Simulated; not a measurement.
Species: B. Configuration: [He] 2s2 2p1.

Method: Dirac Kohn-Sham, LDA (Slater exchange, Perdew-Wang correlation), spin-unpolarised, spherical densities, point nucleus; open shells are shared between the two j in proportion to 2j + 1; computed with a radial shooting solver on a logarithmic mesh with Libxc functionals.

Energy parts (eV):
| part | energy |
|---|---|
| total | -662.614 |
| kinetic | 658.035 |
| electron-nucleus | -1537.858 |
| Hartree | 313.099 |
| exchange-correlation | -95.890 |

Orbitals (lengths in bohr, moments of r in powers of bohr; r(max) is where P^2 peaks):
orbital,occ.,eigenvalue (eV),r(max),<r^2>,<r^4>,<1/r>
1s1/2,2,-178.6676,0.2121,0.1500,0.06005,4.617
2s1/2,2,-9.3835,1.518,4.670,42.57,0.7346
2p1/2,0.333333,-3.7174,1.560,6.800,112.7,0.5996
2p3/2,0.666667,-3.7140,1.560,6.806,112.9,0.5993

The highest occupied level is 2p3/2 at -3.714 eV. The density falls to 0.001 e/bohr^3 at r = 3.92 bohr.

The run behind this took 0.04 s (wall time) on one thread of Arm Neoverse V2. The host was shared with other jobs.
